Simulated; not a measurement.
`NCB(O)[SeH]` + NH₃ → `NCB(N)O` + H₂Se  (ligand exchange at a B–Se bond)

Isolated molecules relaxed with PBE0-D4/def2-TZVP; ΔE leaves out vibrations. CCSD(T)/CBS is the MP2 limit (def2-TZVPP, def2-QZVPP) plus CCSD(T) − MP2 in def2-TZVPP, frozen cores. This one scheme is used for every species. Functionals use def2-TZVPP. B3LYP here is the variant with VWN-RPA as its local correlation; programs differ in this. For Se outer-core shells are correlated without core-valence functions, which leaves a few kJ/mol of doubt a bond. Scalar relativity is left out up to krypton. Each species was taken in one conformer, which may not be the lowest.

| level | ΔE (kJ/mol) | difference from CCSD(T)/CBS |
| --- | --- | --- |
| PBE-D4 | -56.8 | 2.4 |
| r2SCAN-D4 | -61.1 | -1.9 |
| B3LYP-D4 | -65.0 | -5.8 |
| ωB97X-V | -66.8 | -7.6 |
| ωB97M-V | -68.6 | -9.4 |
| B2PLYP | -65.5 | -6.3 |
| r2SCAN | -61.7 | -2.5 |
| PBE0 | -64.4 | -5.2 |
| B3LYP | -69.7 | -10.5 |
| HF/def2-TZVPP | -74.5 | -15.3 |
| MP2/def2-TZVPP | -56.9 | 2.3 |
| HF/def2-QZVPP | -75.3 | -16.1 |
| MP2/def2-QZVPP | -56.2 | 3.0 |
| SCS-MP2/def2-QZVPP | -59.4 | -0.2 |
| HF/CBS(def2) | -75.4 | -16.2 |
| MP2/CBS(def2) | -55.2 | 4.0 |
| CCSD(T)/CBS | -59.2 | 0 |

Largest T1 diagnostic among the species: 0.011.

In def2-TZVPP, CCSD(T) changes the Hartree–Fock value by +13.6 kJ/mol (the triples alone add +3.3 kJ/mol) and MP2 changes it by +17.6 kJ/mol. The D4 term adds +4.7 kJ/mol with B3LYP and +2.6 kJ/mol with PBE0; it sums over pairs of atoms, weighted by their polarisabilities, and B3LYP, whose exchange is more repulsive, gets the larger term. From PBE to PBE0 (25 % exact exchange), in def2-TZVPP and without D4, ΔE moves by −4.9 kJ/mol.

CCSD(T)/CBS has its own doubt, a few kJ/mol and more with outer-core shells, so smaller differences from it don't rank the levels.

Wall times of runs on species here (3 to 12 atoms): PBE0-D4/def2-TZVPP single point (4 runs), 0.46 to 3.6 s each; B3LYP-D4/def2-TZVPP single point (4 runs), 0.81 to 5.5 s each; r2SCAN-D4/def2-TZVPP single point (4 runs), 1.3 to 6 s each; PBE0-D4/def2-TZVP vibrational analysis (3 runs), 4.5 s to 3.2 min each; PBE0-D4/def2-TZVP relaxation (4 runs), 2.4 to 69 s each; CCSD(T)/def2-TZVPP single point (4 runs), 1.4 s to 4.7 min each. They ran on 2 to 4 threads of AMD EPYC 7R13 or Arm Neoverse V1 (where recorded). Some hosts were shared, and the program was a development build.
